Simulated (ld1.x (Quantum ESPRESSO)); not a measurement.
# Pseudopotential generation for gallium: RRKJ, PBE, scalar-relativistic.

Input for ld1.x (Quantum ESPRESSO) 7.5:

```
&input
   title='Ga', zed=31., rel=1, dft='PBE', iswitch=3,
   config='[Ar] 3d10 4s1.75 4p1.25 4d-2',
   nld=3, rlderiv=1.95, eminld=-3.0, emaxld=5.0, deld=0.02
 /
 &inputp
   pseudotype=2, tm=.false., rho0=0.005, lloc=-1, rcloc=1.60,
   nlcc=.true., rcore=0.65,
   file_pseudopw='Ga.UPF', file_wfcaegen='ae.wfc', file_wfcncgen='nc.wfc', file_beta='beta', file_chi='chi'
 /
3
4S  1  0   1.75   0.00  1.30  1.30  0.0
4P  2  1   1.25   0.00  1.80  1.80  0.0
4D  3  2  -2.00   0.20  1.55  1.55  0.0
 &test
   configts(1)='4s1.75 4p1.25'
 /
```

Command:

```bash
ld1.x < Ga.in > Ga.out
```

The program printed (shortened: banner, matrices, multipoles, cross overlaps and the repeated all-electron block are left out):

```
[... start of the log left out ...]
     s(1S/1S) =  1.000000  <r> =   0.0486  <r2> =    0.0032  r(max) =   0.0319
     s(2S/2S) =  1.000000  <r> =   0.2178  <r2> =    0.0560  r(max) =   0.1833
     s(2P/2P) =  1.000000  <r> =   0.1907  <r2> =    0.0446  r(max) =   0.1464
     s(3S/3S) =  1.000000  <r> =   0.6518  <r2> =    0.4906  r(max) =   0.5647
     s(3P/3P) =  1.000000  <r> =   0.6791  <r2> =    0.5441  r(max) =   0.5647
     s(3D/3D) =  1.000000  <r> =   0.8095  <r2> =    0.8597  r(max) =   0.5305
     s(4S/4S) =  1.000000  <r> =   2.3289  <r2> =    6.3107  r(max) =   1.8984
     s(4P/4P) =  1.000000  <r> =   3.3636  <r2> =   13.6697  r(max) =   2.5307

     ------------------------ End of All-electron run ------------------------

     --------------------- Generating NC pseudopotential ---------------------

      Generating local potential from pseudized AE potential:
      Matching radius rcloc =   1.6000

      Local pseudo, rcloc= 1.594 Estimated cut-off energy=     9.66 Ry

      Computing core charge for nlcc:

       r > 0.66 : true rho core
       r < 0.66 : rho core = a sin(br)/r    a=  48.58  b=   3.47

      Integrated core pseudo-charge :  18.38
     Message from routine compute phi:
     negative determinant

      ld=   1.233280 f2ae  1.668431 faenor  0.091112
           0        1206        1205   101.09016036413631

 %%%%%%%%%%%%%%%%%%%%%%%%%%%%%%%%%%%%%%%%%%%%%%%%%%%%%%%%%%%%%%%%%%%%%%%%%%%%%%
     Error in routine compute_chi (1):
     n is too large
 %%%%%%%%%%%%%%%%%%%%%%%%%%%%%%%%%%%%%%%%%%%%%%%%%%%%%%%%%%%%%%%%%%%%%%%%%%%%%%

     stopping ...
```

The run stopped because the Bessel-function wave could not be built (negative determinant in compute_phi), and the routine for χ then failed on it.

The run took about 0.12 s on one core of a shared server CPU.
